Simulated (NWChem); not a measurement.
|  | SMILES | formula | geometry optimised at |
|---|---|---|---|
| A | [Si@H]1(F)OC(=O)C1 | C2H3FO2Si | PBE0/def2-SVP |
| B | [OH][Zr]([OH])([Cl])[Cl] | ZrH2O2Cl2 | PBE0/def2-SVP |
| C | C1=N[SiH](N=C1)Cl | C2H3ClN2Si | PBE0/def2-SVP |
| D | [Si](N)I | SiNH2I, singlet | PBE0/def2-SVP |

Rank by dipole moment, lowest first, as NWChem gives it at LC-wPBE (HJS exchange hole, range parameter 0.4 per bohr)/def2-SVP; def2 core potentials past Kr. Flexible species stand in one conformer each, which need not be the lowest.

C (2.31 D), D (3.44 D), A (3.80 D), B (4.32 D)
